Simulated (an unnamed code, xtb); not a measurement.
PBE against PBE0 for C2H6Ge (SMILES C=[CH][GeH3]), multiplicity 1. Each level is taken at its own relaxed geometries (xtb for GFN2-xTB; the unnamed code for the rest; where no basis is named, def2-TZVP; correlated levels with the program's default frozen cores; DFT functionals carry a dispersion term only where D3 is named).

The structure compared is the lowest at PBE0 among those that both levels reach and that pass the checks made (modes over 15 cm⁻¹, clear bonding, no singlet with degenerate open orbitals and, where defined, T1 under 0.022 for singlets or 0.03 for open shells and <S²> within 0.1 of the pure value). Its geometry at PBE0:

```xyz
9

C      1.5521    -0.1598    -0.2395
C      0.5178     0.0913     0.5539
Ge    -1.3208     0.0754    -0.0616
H      1.4266    -0.3917    -1.2935
H      2.5747    -0.1452     0.1282
H      0.7044     0.3177     1.6016
H     -2.1417    -0.9720     0.7120
H     -1.3353    -0.2657    -1.5609
H     -1.9777     1.4499     0.1595
```
Charge 0, spin multiplicity 1.

| quantity | GFN2-xTB | PBE | PBE0 | MP2 | PBE − PBE0 |
|---|---|---|---|---|---|
| C[CH]=[GeH2] (Cs) above C=[CH][GeH3] (Cs) (kcal/mol) | - | 12.4 | 14.5 | - | -2.1 |
| mean C–C bond (Å) | 1.323 | 1.337 | 1.328 | 1.338 | +0.010 |
| mean C–Ge bond (Å) | 1.942 | 1.952 | 1.939 | 1.934 | +0.013 |
| mean C–H bond (Å) | 1.081 | 1.094 | 1.087 | 1.086 | +0.007 |
| mean Ge–H bond (Å) | 1.494 | 1.549 | 1.539 | 1.529 | +0.010 |
| highest mode (cm⁻¹) | 3087 | 3124 | 3212 | 3244 | -88 |
| harmonic zero-point energy (kcal/mol) | 39.29 | 39.56 | 40.92 | 41.52 | -1.35 |

A dash: that level gave no like point that passes the checks.

Energy differences are electronic, without zero-point terms. The ab initio and DFT runs are restricted. MP2 started from a stationary point reached with PBE/def2-TZVP. Only some starts were tried; other isomers or loose complexes may lie lower. Modes are matched by rank, not by symmetry. 

PBE0 is itself an approximate functional, so these are differences between two approximations. Differences are taken before rounding.
Bonds are judged by distance (1.2 times the sum of covalent radii, 1.32 for bridging hydrogen, 1.5 where pieces are held stiffly; atoms across a flat four-ring of two O, N, S or halogen bridges, and doubly bridged s-block atoms, are not joined).
